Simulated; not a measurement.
Cn, configuration [Rn] 5f14 6d10 7s1 7p1 (a chosen configuration; the ground configuration is not known). Calculated with a radial shooting solver on a logarithmic mesh with Libxc functionals: scalar-relativistic Kohn-Sham, BLYP, spin-polarised, spherical densities, finite nucleus; open shells are filled with parallel spins first (spin-orbit coupling, left out, can overturn this in heavy ions); Fermi nuclear charge, rms radius 6.07 fm (estimated from 0.836 A^(1/3) + 0.57 fm). Some entries of the table are withheld. Estimate them.

| orbital | occ. | eigenvalue (hartree) | <1/r> (bohr^-1) | <r> (bohr) |
|---|---|---|---|---|
| 1s up | 1 | -7061.846 | 187.1 | 0.009809 |
| 1s down | 1 | -7061.845 | 187.1 | 0.009809 |
| 2s up | 1 | -1437.440 | 44.17 | 0.04119 |
| 2s down | 1 | -1437.440 | 44.17 | 0.04119 |
| 2p up | 3 | -1080.178 | 31.38 | 0.04155 |
| 2p down | 3 | -1080.177 | 31.38 | 0.04155 |
| 3s up | 1 | -385.0381 | 15.73 | 0.1076 |
| 3s down | 1 | -385.0377 | 15.73 | 0.1076 |
| 3p up | 3 | -289.7321 | 12.28 | 0.1173 |
| 3p down | 3 | -289.7317 | 12.28 | 0.1173 |
| 3d up | 5 | -231.7978 | 11.04 | 0.1083 |
| 3d down | 5 | -231.7974 | 11.04 | 0.1083 |
| 4s up | 1 | -109.7779 | 6.875 | 0.2295 |
| 4s down | 1 | -109.7773 | 6.875 | 0.2295 |
| 4p up | 3 | -78.94399 | 5.581 | 0.2577 |
| 4p down | 3 | -78.94336 | 5.581 | 0.2577 |
| 4d up | 5 | -56.90663 | 4.990 | 0.2663 |
| 4d down | 5 | -56.90596 | 4.990 | 0.2663 |
| 4f up | 7 | -36.44310 | 4.629 | 0.2527 |
| 4f down | 7 | -36.44247 | 4.629 | 0.2527 |
| 5s up | 1 | -28.34788 | 3.256 | 0.4530 |
| 5s down | 1 | -28.34704 | 3.256 | 0.4530 |
| 5p up | 3 | -18.08985 | 2.659 | 0.5246 |
| 5p down | 3 | -18.08890 | 2.659 | 0.5246 |
| 5d up | 5 | -10.07597 | 2.269 | 0.5921 |
| 5d down | 5 | -10.07464 | 2.269 | 0.5921 |
| 6s up | 1 | -5.07669 | 1.477 | 0.9272 |
| 6s down | 1 | -5.07468 | 1.477 | 0.9271 |
| 5f up | 7 | -2.75343 | 1.828 | 0.7096 |
| 5f down | 7 | -2.75172 | 1.829 | 0.7095 |
| 6p up | 3 | -2.33936 | 1.129 | 1.166 |
| 6p down | 3 | -2.33568 | 1.130 | 1.165 |
| 7s up | 1 | -0.42224 | 0.5279 | 2.410 |
| 7s down | 0 | -0.39415 | 0.5294 | 2.411 |
| 6d up | 5 | -0.38689 | 0.7498 | 1.733 |
| 6d down | 5 | -0.37114 | 0.7569 | 1.717 |
| 7p up | 1 | (1) | 0.3019 | 4.168 |

Answer. 
(1) 7p up eigenvalue (hartree): -0.08220

Time and hardware: the run behind this took 0.38 s of wall time on one thread (processor not recorded).
